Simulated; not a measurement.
Values are calculated unless marked as measured or tabulated.
Valence configurations of Np3+ (all share [Rn]). Code: a radial shooting solver on a logarithmic mesh with Libxc functionals. Model: Dirac Kohn-Sham, PBE, spin-unpolarised, spherical densities, finite nucleus; open shells are shared between the two j in proportion to 2j + 1; Fermi nuclear charge, rms radius 5.7436 fm. Energies are relative to 5f4; eigenvalues in eV.

valence,E (eV),e(5f5/2),e(5f7/2),e(6d3/2),e(6d5/2),e(7p1/2)
5f4,0.000,-27.435,-26.431,-,-,-
5f3 6d1,5.474,-31.156,-30.076,-24.499,-23.546,-
5f3 7s1,6.475,-33.024,-31.933,-,-,-
5f3.5 7s0.5,2.771,-30.170,-29.123,-,-,-
5f3 7p1,12.699,-34.237,-33.141,-,-,-19.840
5f3 7s0.5 7p0.5,9.584,-33.632,-32.539,-,-,-19.487
5f3.5 7p0.5,5.759,-30.778,-29.729,-,-,-18.770
5f2.5 7p1.5,20.885,-37.787,-36.646,-,-,-20.882
5f2.5 7s1.5,11.166,-35.982,-34.847,-,-,-

NIST lists [Rn] 5f4 as the ground configuration; this level of theory agrees among the configurations tried. The energies are those of spherical spin-averaged densities, not of single terms.

Time and hardware: 9 timed runs behind this took 0.28 to 0.31 s of wall time each (median 0.29 s), on one thread (processor not recorded).
